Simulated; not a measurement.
Reactions of CHClFNSi, SMILES `N#C[SiH](F)Cl`.

Gas-phase electronic energies from the program, PBE0-D4/def2-TZVP geometries. CCSD(T)/CBS is the MP2 limit (def2-TZVPP, def2-QZVPP) plus CCSD(T) − MP2 in def2-TZVPP, frozen cores. This one scheme is used for every species. No spin–orbit coupling; open shells (•) take unrestricted orbitals. For Ge, Se outer-core shells are correlated without core-valence functions, which leaves a few kJ/mol of doubt a bond. Scalar relativity is left out up to krypton. One conformer a species, not always the lowest.

(1) Order these by ΔE at CCSD(T)/CBS, lowest first. (An estimate is asked.)
A. `N#C[SiH](F)Cl` + `NBO` → `N#CB(N)O` + `F[SiH2]Cl`
B. `N#C[SiH](F)Cl` + HCl → `F[SiH](Cl)Cl` + `C#N`
C. `N#C[SiH](F)Cl` + `[OH]`• → `N#C[Si](F)Cl`• + H₂O
D. `N#C[SiH](F)Cl` + `[SH][GeH3]` → `F[SiH](Cl)[S][GeH3]` + `C#N`
E. `N#C[SiH](F)Cl` + `C[SeH]` → `C[Se]C#N` + `F[SiH2]Cl`

Largest T1 diagnostic: 0.017, for `N#C[Si](F)Cl`•.

Answers

(1) C (-104.8 kJ/mol), B (-71.8 kJ/mol), D (-45.2 kJ/mol), A (-23.1 kJ/mol), E (+53.2 kJ/mol).

Wall times of runs on species here: PBE0-D4/def2-TZVP vibrational analysis (14 runs), 0.8 s to 3 min each. They ran on 2 to 4 threads of various AMD EPYC and Arm Neoverse processors (where recorded). Some shared hosts; development build.
